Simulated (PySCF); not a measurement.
Electronic structure of At(3+) (astatine, charge +3) at the UHF level

Configuration: [Xe] 4f14 5d10 6s2 6p2, high-spin 3P determinant. All numbers are calculated (PySCF 2.14, a scalar-relativistic core potential, in aug-cc-pVTZ-PP with one added diffuse shell each of d, f type with ECP60MDF (6s5p5d3f, 67 functions)).

| Item | Value |
| --- | --- |
| Total energy | -259.381202 hartree |
| One-electron energy | -427.8846 hartree |
| Hartree (Coulomb) energy | 186.0365 hartree |
| Exchange energy | -17.5331 hartree |
| ⟨S²⟩ | 2.0057 |
| ⟨L²⟩ | 2.013 |
| Sum of ⟨r⟩ | 26.70 bohr |
| Sum of ⟨r²⟩ | 40.51 bohr² |
| Traceless quadrupole moment −½Σ⟨3z² − r²⟩ along its main axis | 2.34 e·bohr² |

```
shell  electrons  mean orbital energy (hartree)  spread (hartree)  rms radius, mean of both spins (bohr)
 5s α          1                       -8.92817                 0                                  0.851
 5s β          1                       -8.90790                 0                                  0.851
 5p α          3                       -6.21490           0.00985                                  0.960
 5p β          3                       -6.19822           0.03238                                  0.960
 5d α          5                       -2.93184           0.02163                                   1.19
 5d β          5                       -2.91398           0.03730                                   1.19
 6s α          1                       -1.99834                 0                                   1.99
 6s β          1                       -1.81246                 0                                   1.99
 6p α          2                       -1.38120                 0                                   2.39
```

Energies and moments cover only the electrons outside the core potential. Spin-orbit coupling is strong in this species (close to jj coupling), so the high-spin LS determinant is a model state, not a physical level.
